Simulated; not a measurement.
Species: the cerium ion Ce4+. Configuration: [Kr] 4d10 5s2 5p5.75 6p0.25 (fractional occupations, a model configuration).

Calculated with a radial shooting solver on a logarithmic mesh with Libxc functionals: scalar-relativistic Kohn-Sham, exchange-only LDA, spin-polarised, spherical densities, finite nucleus; open shells are filled with parallel spins first (spin-orbit coupling, left out, can overturn this in heavy ions); Fermi nuclear charge, rms radius 4.8771 fm.

Energy parts (Ry):
| part | energy |
|---|---|
| total | -17689.9123 |
| kinetic | 18752.5281 |
| electron-nucleus | -42701.9530 |
| Hartree | 6650.6164 |
| exchange | -391.1038 |

Orbitals (lengths in bohr, moments of r in powers of bohr; r(90%) holds 90 % of the orbital's charge):
orbital  occ.  eigenvalue (Ry)  r(90%)
1s up       1        -2959.620  0.0443
1s down     1        -2959.619  0.0443
2s up       1        -476.7058   0.163
2s down     1        -476.7047   0.163
2p up       3        -427.5140   0.150
2p down     3        -427.5125   0.150
3s up       1        -105.2631   0.409
3s down     1        -105.2615   0.409
3p up       3        -89.61362   0.415
3p down     3        -89.61185   0.415
3d up       5        -67.30703   0.397
3d down     5        -67.30536   0.397
4s up       1        -23.86118   0.913
4s down     1        -23.85771   0.913
4p up       3        -18.72798   0.977
4p down     3        -18.72417   0.977
4d up       5        -11.32745    1.11
4d down     5        -11.32250    1.11
5s up       1         -5.80249    2.07
5s down     1         -5.78238    2.07
5p up       3         -4.41322    2.36
5p down  2.75         -4.39117    2.35
6p up    0.25         -1.78550    4.97
6p down     0         -1.71099    4.94

The highest occupied level is 6p up at -24.293 eV. Spin moment in Bohr magnetons: 0.5. The spin density at the nucleus is -0.5081 e/bohr^3 (1s -0.1059, 2s 0.0194, 3s -0.0027, 4s -0.0263, 5s -0.3926). The density falls to 0.001 e/bohr^3 at r = 3.57 bohr. Summed over all electrons, <r^2> = 37.42 bohr^2, which gives a Langevin (diamagnetic) susceptibility term of -29.6 x 10^-6 cm^3/mol.

Timing: the run behind this took 0.19 s on one thread (processor not recorded).
